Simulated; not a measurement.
The numbers below are computed, except where a source is named.
Spin polarisation of the 5f7 shell in Cm. Start: [Rn] 5f(up 3.5, down 3.5) 6d(up 0.5, down 0.5) 7s2; electrons of 5f are moved from spin down to spin up, other shells keep equal spins. Code: a radial shooting solver on a logarithmic mesh with Libxc functionals. Model: scalar-relativistic Kohn-Sham, PBE, spin-polarised, spherical densities, finite nucleus; Fermi nuclear charge, rms radius of each element as measured or else 0.836 A^(1/3) + 0.57 fm.

\begin{tabular}{lrrrr}
moment (Bohr magnetons) & E - E(0) (eV) & e(5f up) (eV) & e(5f down) (eV) & 6d down minus up (eV) \\ \hline
0 & 0.000 & -6.824 & -6.824 & 0.000 \\
1 & -0.144 & -7.102 & -6.527 & 0.114 \\
2 & -0.575 & -7.361 & -6.211 & 0.228 \\
3 & -1.295 & -7.602 & -5.875 & 0.343 \\
4 & -2.303 & -7.823 & -5.520 & 0.459 \\
5 & -3.600 & -8.024 & -5.143 & 0.575 \\
6 & -5.185 & -8.204 & -4.744 & 0.693 \\
7 & -7.060 & -8.361 & -4.322 & 0.812 \\
\end{tabular}

At moment 7 the spin-polarisation energy is -7.060 eV and the 5f exchange splitting 4.039 eV, that is 0.577 eV per Bohr magneton; E = -I m^2/4 would give I = 0.576 eV.

Time and hardware: 8 timed runs behind this needed 0.38 to 0.45 s of wall time each (median 0.39 s), on one thread (processor not recorded).
